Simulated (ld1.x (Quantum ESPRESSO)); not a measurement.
## PBEsol PAW dataset for Er, scalar-relativistic all-electron reference.

erbium, PAW, made with ld1.x (Quantum ESPRESSO) 7.5 (PBEsol, scalar-relativistic). Core [Kr] 4d10, reference 4f12 5s2 5p6 5d0 6s2 6p0. Waves: 5s (bound): rcut 1.60, rcutus 2.00 bohr; 6s (bound): rcut 1.60, rcutus 2.00 bohr; 5p (bound): rcut 2.70, rcutus 3.20 bohr; 6p (bound, empty): rcut 2.70, rcutus 3.20 bohr; 5d (bound, empty): rcut 2.90, rcutus 3.35 bohr; 5d channel at 0.85 Ry: rcut 2.90, rcutus 3.35 bohr; 4f (bound): rcut 0.65, rcutus 0.80 bohr; 4f channel at 0.9 Ry: rcut 0.65, rcutus 0.80 bohr. Local part: all-electron potential smoothed inside 2.20 bohr (lloc = -1). Core correction: Bessel-smoothed model core, default radius (core density twice the valence density). Augmentation charge: BESSEL, radius 0.60 bohr.

All-electron outer shells of the reference configuration (PBEsol, scalar-relativistic, ld1.x):

```tsv
shell	level (eV)	outermost node (bohr)	outermost maximum (bohr)
4p	-314.23	0.27	0.49
4d	-165.22	0.25	0.51
5s	-51.90	0.60	1.11
5p	-26.42	0.65	1.28
6s	-3.85	1.52	3.38
4f	-3.18	–	0.51
6p	-1.11	1.87	4.68
5d	-0.93	0.73	2.10
```

(1) Is the overlap operator S = 1 + Σ q|β⟩⟨β| positive definite (Bessel basis up to 400 Ry)?

Results:

(1) No: its lowest eigenvalue is -9.202, in the d channel, so the generalised eigenproblem breaks down once the basis is large enough.

Its largest configuration-test error is +14 meV (4f12 5s2 5p6 5d0 6s0 6p0). Test run stopped at test 3 of 7 (negative rho).

The ghost test of this file was not conclusive. Its overlap operator is not positive definite in a basis up to 400 Ry (lowest eigenvalue p -2.05, d -9.20), so the file is unfit for use: the generalised eigenproblem breaks down once the basis is large enough, and its test numbers describe a broken file.

Run time: the calculation behind this took 2.5 s of wall time on one thread (processor not recorded).
